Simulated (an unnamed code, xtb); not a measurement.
One start relaxed at several levels (xtb for GFN2-xTB, else the unnamed code in def2-TZVP; the unnamed code runs restricted): tert-butanol (intended: SMILES CC(C)(C)O), torsions set: C1-C2-C3-H9 = 180 deg, C1-C2-C4-H12 = -60 deg.

```xyz
15

C      1.1791    -0.6366    -0.5439
C      0.0698     0.0800     0.2366
C     -1.2194    -0.7496     0.1903
C     -0.1714     1.4739    -0.3424
O      0.4730     0.2805     1.5829
H      0.8984    -0.7462    -1.5878
H      2.1015    -0.0638    -0.4859
H      1.3603    -1.6268    -0.1282
H     -2.0070    -0.2424     0.7435
H     -1.5443    -0.8893    -0.8367
H     -1.0590    -1.7300     0.6388
H      0.7325     2.0726    -0.2840
H     -0.9664     1.9661     0.2111
H     -0.4805     1.3905    -1.3810
H      0.6339    -0.5790     1.9875
```
Charge 0, spin multiplicity 1.

Bonds are judged by distance (1.2 times the sum of covalent radii, 1.32 for bridging hydrogen, 1.5 where pieces are held stiffly; atoms across a flat four-ring of two O, N, S or halogen bridges, and doubly bridged s-block atoms, are not joined).

| level | first stationary point | lowering from it (kcal/mol) | final structure | point group | C–C bonds (Å) | C–O bonds (Å) | C–H bonds (Å) | lowest mode (cm⁻¹) | rough cost (core-s, shared machine) |
|---|---|---|---|---|---|---|---|---|---|
| GFN2-xTB | minimum | 0.0 | same bonds | Cs | 1.528 to 1.534 | 1.421 | 1.086 to 1.089 | 152 | - |
| PBE-D3(BJ) | minimum | 0.0 | same bonds | Cs | ___ | ___ | ___ | ___ | 300 |

Question: Estimate the withheld PBE-D3(BJ) entries.

Answer: 
- PBE-D3(BJ), C–C bonds (Å): 1.526 to 1.532
- PBE-D3(BJ), C–O bonds (Å): 1.447
- PBE-D3(BJ), C–H bonds (Å): 1.099 to 1.102
- PBE-D3(BJ), lowest mode (cm⁻¹): 198
